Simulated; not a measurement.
Polarisabilities and homonuclear dispersion coefficients (atomic units). Code: a radial shooting solver on a logarithmic mesh with Libxc functionals. Model: scalar-relativistic Kohn-Sham, LB94 model potential, spin-polarised, spherical densities, finite nucleus; open shells are filled with parallel spins first (spin-orbit coupling, left out, can overturn this in heavy ions); Fermi nuclear charge, rms radius of each element as measured or else 0.836 A^(1/3) + 0.57 fm. Response by self-consistent Sternheimer equations with the Hartree and adiabatic LDA kernel, the relativistic mass of each level held fixed and spin-orbit coupling left out. For heavy and open-shell atoms this level of theory can miss by tens of per cent. "Uncoupled" leaves out the induced potential. Quadrupole and octupole values are given only where no p, d or f shell is open.

species     configuration  alpha1 (bohr^3)  alpha1, uncoupled     C6  recommended alpha1
Cm       [Rn] 5f7 6d1 7s2            93.92              174.2   1320          144 +/- 25
Cm+          [Rn] 5f7 7s2            53.60              96.41  600.2                   -
Cm2+             [Rn] 5f8            12.20              30.70  87.62                   -
Cm3+             [Rn] 5f7            8.342              17.85  60.25                   -
Cm4+             [Rn] 5f6            6.432              12.69  44.17                   -
Cm5+             [Rn] 5f5            5.232              9.787  33.63                   -
Cm6+             [Rn] 5f4            4.397              7.923  26.30                   -

Recommended values: Schwerdtfeger and Nagle, table of static dipole polarisabilities (2023 update), measured or computed.

Time and hardware: 7 timed runs behind this needed 2.3 to 7.2 s of wall time each (median 2.5 s), on one thread (processor not recorded).
